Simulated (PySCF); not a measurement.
A PySCF script (with the pyscf-properties extension) for the NMR shieldings of SMILES C=[C](SC(F)F)[GeH2][CH3], C4H8F2GeS, on a GFN2-xTB geometry:

```python
import basis_set_exchange as bse
import numpy as np
from pyscf import gto, dft
from pyscf.prop import nmr

atoms = """
C    -0.139182    2.410803    0.511751
C     0.193576    1.140615    0.327137
S     1.342510    0.406395    1.467063
C     2.160384   -0.720805    0.295528
F     3.254607   -1.252045    0.847691
F     1.346600   -1.752891   -0.037505
Ge   -0.745596    0.000012   -0.983564
C    -1.801662   -1.395222   -0.092613
H     0.299437    3.023626    1.283177
H    -0.878431    2.873419   -0.122625
H     2.434897   -0.192897   -0.628289
H    -1.638236    0.980345   -1.699924
H     0.201288   -0.531723   -2.025468
H    -2.419179   -1.915949   -0.819170
H    -1.164481   -2.122135    0.401082
H    -2.454129   -0.942604    0.650039
"""
names = dict.fromkeys(["C", "S", "F", "Ge", "H"], "pcSseg-1")
basis = {el: gto.basis.parse(bse.get_basis(n, elements=[el], fmt="nwchem")) for el, n in names.items()}
mol = gto.M(atom=atoms, basis=basis, charge=0, verbose=0)
mf = dft.RKS(mol, xc="PBE0")
mf.grids.level = 2
mf.grids.alignment = dft.numint.BLKSIZE   # the property module wants whole blocks of grid points
mf.conv_tol = 1e-9
mf.kernel()

calc = nmr.RKS(mf)   # GIAO
C = mf.mo_coeff
Co = C[:, mf.mo_occ > 0]
resp = mf.gen_response(singlet=True, hermi=2)
def vind(x):   # induced exchange potential for any number of trial vectors
    d = np.einsum("pi,xij,qj->xpq", C, 2 * x.reshape(-1, C.shape[1], Co.shape[1]), Co, optimize=True)
    return np.einsum("xpq,pi,qj->xij", resp(d - d.transpose(0, 2, 1)), C, Co, optimize=True).ravel()
mo1, _ = nmr.rhf.solve_mo1(calc, with_cphf=vind)
sigma = calc.kernel(mo1)
for i, s in enumerate(sigma):   # ppm
    print("%2d %-2s %9.2f" % (i, mol.atom_pure_symbol(i), np.trace(s) / 3))
```

**Question.** What does it print?

**Answer.** 
```
 0 C      49.52
 1 C      37.02
 2 S     344.09
 3 C      55.98
 4 F     294.47
 5 F     270.39
 6 Ge   1442.32
 7 C     190.70
 8 H      25.34
 9 H      25.36
10 H      24.68
11 H      27.59
12 H      27.21
13 H      31.39
14 H      30.66
15 H      31.29
```

These numbers come from an equivalent density-fitted implementation of the same equations, which agrees with the script to about 0.01 ppm for H and up to a few tenths of a ppm for heavy atoms, so last digits may differ.

Relativistic effects, spin–orbit coupling among them, are left out; they matter for Ge and for the light atoms bonded to it.

Size and cost of the density-fitted run: 207 basis functions, 66 s wall time on 1 thread of an Arm Neoverse N1, shared host; peak memory 0.95 GiB.
